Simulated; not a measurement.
Reactions of CH7NOSSi (`NC(O)[SiH2]S`).

Isolated molecules relaxed with PBE0-D4/def2-TZVP; ΔE leaves out vibrations. CCSD(T)/CBS is the MP2 limit (def2-TZVPP, def2-QZVPP) plus CCSD(T) − MP2 in def2-TZVPP, frozen cores. This one scheme is used for every species, atoms too. For atomizations the MP2-based limit and the directly extrapolated one differ by several kJ/mol either way, and by 10 to 25 for some Ge, Se and Sn compounds, so smaller differences from it don't rank the levels. Functionals use def2-TZVPP. No spin–orbit coupling; open shells (•) take unrestricted orbitals. Spin–orbit coupling would lower the free atoms: a little for C, O, S, Si. One conformer a species, not always the lowest.

| reaction | r2SCAN-D4 (kcal/mol) | ωB97M-V (kcal/mol) | CCSD(T)/CBS(def2) (kcal/mol) |
| --- | --- | --- | --- |
| `NC(O)[SiH2]S` + H₂ → `OC[SiH2]S` + NH₃ | -14.3 | -15.1 | -16.0 |
| `NC(O)[SiH2]S` + CH₃OH → `COC(N)O` + `[SiH3]S` | -0.2 | 0.4 | 1.0 |
| `NC(O)[SiH2]S` + BH₃ → `B[SiH2]C(N)O` + H₂S | 24.0 | 25.1 | 24.5 |
| `NC(O)[SiH2]S` + `SS` → `NC(O)SS` + `[SiH3]S` | -0.2 | 1.3 | 0.8 |
| `NC(O)[SiH2]S` + H–F → `NC(O)[SiH2]F` + H₂S | -15.5 | -16.0 | -14.9 |
| `NC(O)[SiH2]S` + CH₄ → `C[SiH2]C(N)O` + H₂S | 18.1 | 16.9 | 17.1 |
| `NC(O)[SiH2]S` + H₂ → `NC[SiH2]S` + H₂O | -17.5 | -18.5 | -20.5 |
| `NC(O)[SiH2]S` → C• + 7 H• + N• + O• + S• + Si• | 975.4 | 981.9 | 977.4 |
| `NC(O)[SiH2]S` + HCl → `OC(Cl)[SiH2]S` + NH₃ | -3.7 | -2.2 | -2.5 |

Largest T1 diagnostic: 0.012, for `B[SiH2]C(N)O`.

Wall times of runs on species here (2 to 14 atoms): PBE0-D4/def2-TZVPP single point (20 runs), 0.05 to 14 s each; MP2/def2-QZVPP single point (10 runs), 5.5 to 70 s each. They ran on 2 to 4 threads of various AMD EPYC, Arm Neoverse and Intel Xeon processors (where recorded). Some hosts were shared with other jobs. The program was a development build.
